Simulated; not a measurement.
Geometry optimisation, RKS PBE0-D4/STO-3G.

input.yaml

```yaml
crystal:
  periodic: [false, false, false]
  atoms:
    - { symbol: C, position_ang: [0.6675, -0.5259, 2.1259] }
    - { symbol: C, position_ang: [1.4817, -0.1947, 0.9455] }
    - { symbol: O, position_ang: [1.1466, 1.0142, 0.2397] }
    - { symbol: Si, position_ang: [0.92, -0.2412, -0.7634] }
    - { symbol: O, position_ang: [-0.764, -0.3809, -1.0464] }
    - { symbol: Si, position_ang: [-1.9582, 0.4605, -1.8267] }
    - { symbol: H, position_ang: [0.6098, -1.5565, 2.3096] }
    - { symbol: H, position_ang: [-0.3705, -0.1056, 1.9826] }
    - { symbol: H, position_ang: [1.0322, 0.0183, 3.0504] }
    - { symbol: H, position_ang: [2.5241, -0.4496, 1.1298] }
    - { symbol: H, position_ang: [1.7171, -0.1606, -1.9256] }
    - { symbol: H, position_ang: [-2.1057, 1.8087, -1.2343] }
    - { symbol: H, position_ang: [-1.6557, 0.576, -3.2783] }
    - { symbol: H, position_ang: [-3.2578, -0.2918, -1.6802] }
basis:
  gaussian: { orbitals: STO-3G }
hamiltonian:
  xc: pbe0
  dispersion: d4
relax:
  f_tol: 0.02
  max_steps: 40
scf:
  lower_state_search: "off"
output:
  orbitals: {}
```

Command:

```bash
$ dft run input.yaml --threads 1 --pin off --max-ram 2048MiB --backend cpu --events-out ev --progress --plain --runs-dir out
```

**Question.** Where does it end, and by what steps?

**Answer.** It converged. The force dipped under the threshold on the way, but the program's further checks kept it going. Limits of this set-up: minimal basis. After 11 steps the energy has fallen by 1.010 eV; H11 moved furthest, 0.37 Å.

```
step  energy less start (eV)  largest force component (eV/Å)  accepted
   0                  0.0000                           4.600       yes
   1                 -0.7926                           2.059       yes
   2                 -0.9528                           0.474       yes
   3                 -0.9755                           0.303       yes
   4                 -1.0011                           0.130       yes
   5                 -1.0045                           0.100       yes
   6                 -1.0069                           0.100       yes
   7                 -1.0086                           0.028       yes
   8                 -1.0090                           0.025       yes
   9                 -1.0092                           0.030       yes
  10                 -1.0095                           0.019       yes
  11                 -1.0095                           0.017       yes
```

```xyz
14
Properties=species:S:1:pos:R:3
C 0.724 -0.576 2.200
C 1.455 -0.177 0.906
O 1.138 1.190 0.372
Si 0.645 -0.066 -0.702
O -0.996 -0.424 -0.778
Si -1.915 0.468 -1.901
H 0.875 -1.645 2.407
H -0.355 -0.390 2.119
H 1.108 -0.006 3.059
H 2.541 -0.371 0.977
H 1.354 -0.178 -1.961
H -2.009 1.866 -1.529
H -1.344 0.397 -3.232
H -3.233 -0.119 -1.909
```

Whether the end is a true minimum wasn't checked by a vibrational analysis.

Time of the run: 29 s on 1 thread of Arm Neoverse V2, with other jobs on the host, peak memory 0.12 GiB.
